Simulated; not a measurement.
Program: an electronic-structure code. Geometries: PBE0-D4/def2-TZVP. ΔE: electronic, gas phase. CCSD(T)/CBS adds triple-zeta CCSD(T) − MP2 to the extrapolated MP2 energy (def2 sets, frozen cores). This one scheme is used for every species. DFT in def2-TZVPP. B3LYP here is the variant with VWN-RPA as its local correlation; programs differ in this. One conformer a species, not always the lowest.

`N[SiH]1C[SiH2]1` + H₂S → `S[SiH]1C[SiH2]1` + NH₃  (ligand exchange at the Si–N bond)

Is it downhill or uphill in electronic energy at CCSD(T)/CBS, and by how much? (Best estimate.)

Computed: Downhill: ΔE = -0.21 eV.

What do these levels give: PBE-D4, B97M-V, PBE0-D4, revPBE, PBE0, B3LYP, CAM-B3LYP, RPA@PBE/def2-TZVPP, MP2/def2-SVP, HF/def2-TZVPP, MP2/def2-QZVPP, CCSD/CBS(def2)? (An estimate is asked.)

The calculation gave: PBE-D4 -0.27, B97M-V -0.21, PBE0-D4 -0.25, revPBE -0.28, PBE0 -0.23, B3LYP -0.15, CAM-B3LYP -0.09, RPA@PBE/def2-TZVPP -0.16, MP2/def2-SVP -0.18, HF/def2-TZVPP -0.08, MP2/def2-QZVPP -0.23, CCSD/CBS(def2) -0.18 eV.

What do rigid-rotor, harmonic-oscillator terms from PBE0-D4/def2-TZVP frequencies (298.15 K, 1 bar) make of the CCSD(T)/CBS value? (Estimate.)

The calculation gave: ΔZPE = +0.09 eV, ΔH = -0.12 eV, ΔS = -8 J/(mol·K), ΔG = -0.10 eV.

Largest T1 diagnostic among the species: 0.012.

In def2-TZVPP, CCSD(T) changes the Hartree–Fock value by −0.10 eV (the triples alone add −0.03 eV) and MP2 changes it by −0.13 eV. At CCSD(T), def2-SVP lies +0.05 eV from the extrapolated value and def2-TZVPP +0.03 eV. From BLYP to BHLYP (50 % exact exchange), in def2-TZVPP and without D4, ΔE moves by +0.05 eV.

Wall-clock times of runs on species here (3 to 11 atoms): PBE0-D4/def2-TZVPP single point (4 runs), 0.25 to 4.5 s each; B97M-V/def2-TZVPP single point (4 runs), 0.55 to 11 s each; PBE0-D4/def2-TZVP relaxation (4 runs), 0.6 to 40 s each; CCSD(T)/def2-TZVPP single point (4 runs), 0.3 s to 4.6 min each. They ran on 2 threads of various AMD EPYC and Intel Xeon processors (where recorded). Some hosts were shared, so the times are rough. The program was a development build.
